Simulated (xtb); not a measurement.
Cl3Tm (SMILES [Cl][Tm]([Cl])[Cl]), triplet, at a GFN2-xTB geometry (such geometries of metal compounds can be far from the true shape) (GFN-xTB holds the 4f electrons in the core, so unpaired electrons go into valence orbitals and the state isn't the physical one). Base run: GFN2-xTB run with xtb.

Input for xtb:
```
$ xtb mol.xyz --gfn 2 --chrg 0 --uhf 2 --json

# file mol.xyz
4

Tm    -0.12019061    -0.35763648    -0.23406582
Cl     2.18662050     0.16168225    -0.23036563
Cl    -0.61488192    -0.40734893     2.07762022
Cl    -1.08390610     1.69725002    -0.89722273
```

Variants of this job, named by their change:

| change | ΔE vs base (eV) | SCF cycles | dipole (D) |
|---|---|---|---|
| base | 0.00 | 30 | 2.99 |
| charge = 0; multiplicity = 7 | 7.90 | 27 | 1.17 |
| charge = 1; multiplicity = 4 | 15.11 | 65 | - |
| charge = 2; multiplicity = 3 | 32.04 | 47 | - |
| charge = 0; multiplicity = 5 | 3.38 | 30 | 1.46 |
| charge = 0; multiplicity = 1 | -2.83 | 30 | 4.28 |
| charge = -1; multiplicity = 2 | -9.82 | 19 | - |
| charge = 1; multiplicity = 2 | 11.86 | 34 | - |

All states are at the same geometry, so the differences are vertical. In GFN-xTB differences between charges lack an empirical shift and aren't ionisation energies, and spin states lack spin polarisation.
